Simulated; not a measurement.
The lawrencium ion Lr2+, configuration [Rn] 5f13 6d1 7p1 (not the ground configuration).

Calculated with a radial shooting solver on a logarithmic mesh with Libxc functionals: scalar-relativistic Kohn-Sham, LDA (Slater exchange, Perdew-Wang correlation), spin-polarised, spherical densities, point nucleus; open shells are filled with parallel spins first (spin-orbit coupling, left out, can overturn this in heavy ions).

Energy parts (eV):
| part | energy |
|---|---|
| total | -1021234.34 |
| kinetic | 1279129.11 |
| electron-nucleus | -2655861.01 |
| Hartree | 370846.60 |
| exchange-correlation | -15349.05 |

Orbitals (lengths in bohr, moments of r in powers of bohr; <r^-3> diverges for s and p1/2; r(max) is where P^2 peaks):
orbital,occ.,eigenvalue (eV),<r^4>,<r^-3>,r(max)
1s up,1,-154263.2,1.034e-07,-,0.006458
1s down,1,-154263.2,1.034e-07,-,0.006458
2s up,1,-30203.95,0.00001332,-,0.04004
2s down,1,-30203.91,0.00001332,-,0.04004
2p up,3,-23847.00,0.00001405,78200,0.03567
2p down,3,-23846.97,0.00001405,78200,0.03567
3s up,1,-7906.963,0.0004703,-,0.1145
3s down,1,-7906.786,0.0004702,-,0.1145
3p up,3,-6189.096,0.0006267,19850,0.1206
3p down,3,-6188.907,0.0006266,19850,0.1206
3d up,5,-4972.325,0.0004934,1955,0.09921
3d down,5,-4972.163,0.0004934,1955,0.09921
4s up,1,-2158.929,0.009017,-,0.2539
4s down,1,-2158.785,0.009016,-,0.2539
4p up,3,-1601.700,0.01354,5537,0.2779
4p down,3,-1601.565,0.01354,5537,0.2779
4d up,5,-1138.297,0.01654,507.4,0.2803
4d down,5,-1138.147,0.01654,507.4,0.2803
4f up,7,-678.4937,0.01622,117.9,0.2383
4f down,7,-678.2978,0.01621,117.9,0.2383
5s up,1,-525.3776,0.1414,-,0.5129
5s down,1,-524.8496,0.1413,-,0.5129
5p up,3,-344.5289,0.2471,1478,0.5786
5p down,3,-343.9012,0.2468,1479,0.5785
5d up,5,-183.0442,0.4635,114.9,0.6425
5d down,5,-182.3533,0.4630,115.0,0.6424
5f up,7,-35.9053,2.419,15.42,0.7588
5f down,6,-35.1452,2.386,15.46,0.7584
6s up,1,-94.6014,3.204,-,1.063
6s down,1,-93.8432,3.194,-,1.063
6p up,3,-51.9229,8.679,234.0,1.299
6p down,3,-51.0972,8.562,235.1,1.298
6d up,1,-19.3057,56.47,8.551,1.844
6d down,0,-18.1939,55.24,8.807,1.829
7p up,1,-13.6907,341.3,31.88,3.404
7p down,0,-12.4728,385.8,29.94,3.438

The highest occupied level is 7p up at -13.691 eV. The configuration is held as typed, so some empty levels lie below it. Spin moment in Bohr magnetons: 3.

The calculation behind this needed 0.47 s of wall time on one thread (processor not recorded).
